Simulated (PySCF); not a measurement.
Al(H)2(OH)(HOMe) (CH7AlO2), SMILES CO.[OH][AlH2] (of its parts, which are bonded in the computed structure), neutral, multiplicity 1.

Geometry: B3LYP-D3(BJ)/def2-SVP. The structure was generated by enumeration; whether it is a known compound was not checked.

Level of theory: PBE/def2-TZVP (PySCF).

Computed frontier levels, gap, dipole moment and polarisability:
| Quantity | Value |
|---|---|
| highest occupied level | -5.83 eV |
| lowest empty level | -0.93 eV |
| orbital gap | 4.89 eV |
| dipole moment | 4.16 D |
| quadrupole, principal values (traceless, Buckingham form, about the centre of nuclear charge) | -9.45, -3.37, 12.82 D·Å |
| mean static polarisability | 52.4 bohr³ (7.76 Å³) |
| polarisability, principal values | 48.4, 51.2, 57.5 bohr³ |
